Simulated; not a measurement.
## Abstraction of Cl: SbCl3 + C3H7 → SbCl2 + C3H7Cl

Species: SbCl3 (antimony trichloride) `[Cl][Sb]([Cl])[Cl]`, singlet; C3H7 (methylethyl) `C[CH]C`, doublet; SbCl2 `[Cl][Sb][Cl]`, doublet; C3H7Cl (2-chloropropane) `CC(C)Cl`, singlet. A radical takes Cl: the energy is the difference in strength between the Sb–Cl bond broken and the C–Cl bond made.

Shapes, held fixed at every level: PBE0-D4/def2-TZVP. Programs: an electronic-structure code. The zero-point and thermal change to 298 K, harmonic and unscaled (PBE0-D4/def2-TZVP), is +9.6 kJ/mol.

| level | kind | ΔH(298 K) (kJ/mol) | less CCSD(T)/def2-TZVPP | core time (sum over the molecules) |
| --- | --- | --- | --- | --- |
| PBE-D4/def2-TZVPP | GGA | -12.9 | +19.3 | 25 s |
| B3LYP-D4/def2-TZVPP | global hybrid | -11.0 | +21.2 | 43 s |
| PBE0-D4/def2-TZVPP | global hybrid | -16.8 | +15.4 | 32 s |
| wB97M-V/def2-TZVPP | range-separated hybrid | -29.4 | +2.8 | 1.9 min |
| B2PLYP/def2-TZVPP | double hybrid | -20.6 | +11.6 | 51 s |
| MP2/def2-TZVPP | perturbation theory | -35.9 | -3.7 | – |
| CCSD/def2-TZVPP | coupled cluster or CI | -30.5 | +1.7 | – |
| CCSD(T)/def2-TZVPP | coupled cluster or CI | -32.2 | 0.0 | 29 min |

The highest level, CCSD(T)/def2-TZVPP, gives ΔH(298 K) = -32.2 kJ/mol; the levels span -35.9 to -11.0. The column of differences is taken from that level and isn't an error. No measured value is set beside it here. Open shells run unrestricted unless RO is named. For atoms past krypton def2 sets carry core potentials with scalar relativity. Correlated rows may include outer-core shells of Sb, which these sets cover unevenly. Core time is wall time times threads, on shared x86 and Arm servers, and rough.

Time and hardware: 28 timed runs behind this (inputs of 3 to 11 atoms) took 2.1 s to 6.8 min of wall time each (median 7.3 s), on 2 threads of Arm Neoverse V1 (where recorded). Of these: PBE-D4/def2-TZVPP single point (4 runs), 2.1 to 3.9 s each; B3LYP-D4/def2-TZVPP single point (4 runs), 3.6 to 7 s each; wB97M-V/def2-TZVPP single point (4 runs), 9.5 to 23 s each; CCSD(T)/def2-TZVPP single point (4 runs), 23 s to 6.8 min each. This isn't a like-for-like benchmark. Some hosts were shared, so the times are rough. The program was a development build.
